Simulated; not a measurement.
Input file:

```yaml
crystal:
  periodic: [false, false, false]
  atoms:
    - { symbol: O, position_ang: [-0.22052, 2.03011, -0.28913] }
    - { symbol: Se, position_ang: [0.85722, 0.72776, -0.81428] }
    - { symbol: O, position_ang: [0.67293, -0.41769, 0.63314] }
    - { symbol: S, position_ang: [-0.47622, -1.59879, 0.72693] }
    - { symbol: H, position_ang: [-1.12874, 1.8832, -0.57554] }
    - { symbol: H, position_ang: [0.29533, -2.62458, 0.31887] }
basis:
  gaussian: { orbitals: def2-SVP }
hamiltonian:
  xc: pbe0
  dispersion: d4
relax:
  f_tol: 0.015
  max_steps: 40
```

Run as:

```bash
$ dft run input.yaml --threads 1 --pin off --max-ram 2048MiB --backend cpu --events-out ev --progress --plain --runs-dir out
```

Hardware: 1 thread of Intel(R) Xeon(R) Processor @ 2.50GHz (Skylake/Cascade Lake), on a shared host.

Problem. Roughly how long does this run take, and how much memory?

Solution. 65 s, with a peak of 0.2 GiB, for 8 ionic steps.
